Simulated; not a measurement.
Reaction (formal exchange of groups at the Al–C bond): `FC1(F)O[CH]1[AlH2]` + `F[SiH2][GeH3]` → `[AlH2][SiH2][GeH3]` + `FC1OC1(F)F`

Calculated with an electronic-structure code (gas phase, PBE0-D4/def2-TZVP geometries, no zero-point term in ΔE). CBS: MP2 limit from def2 TZ/QZ plus the TZ coupled-cluster correction, frozen cores. For Ge outer-core shells are correlated without core-valence functions, which leaves a few kJ/mol of doubt a bond. Scalar relativity is left out up to krypton.

```tsv
species	CCSD(T)/CBS(def2) energy (Eh)
`FC1(F)O[CH]1[AlH2]`	-594.60991
`F[SiH2][GeH3]`	-2468.03899
`[AlH2][SiH2][GeH3]`	-2611.38547
`FC1OC1(F)F`	-451.19430
```

**Question.** Work out ΔE.

**Answer.** ΔE = (-2611.38547) + (-451.19430) − (-594.60991) − (-2468.03899) = 0.06913 Eh = +181.5 kJ/mol.

Largest T1 diagnostic among the species: 0.013.

At CCSD(T), def2-SVP lies −35.7 kJ/mol from the extrapolated value and def2-TZVPP −9.1 kJ/mol. From PBE to PBE0 (25 % exact exchange), in def2-TZVPP and without D4, ΔE moves by +5.2 kJ/mol.

Wall-clock times of runs on species here: PBE0-D4/def2-TZVP vibrational analysis (4 runs), 70 s to 2.7 min each. They ran on 2 to 4 threads of Arm Neoverse V2 or Intel Xeon Platinum 8488C (where recorded). Some shared hosts; development build.
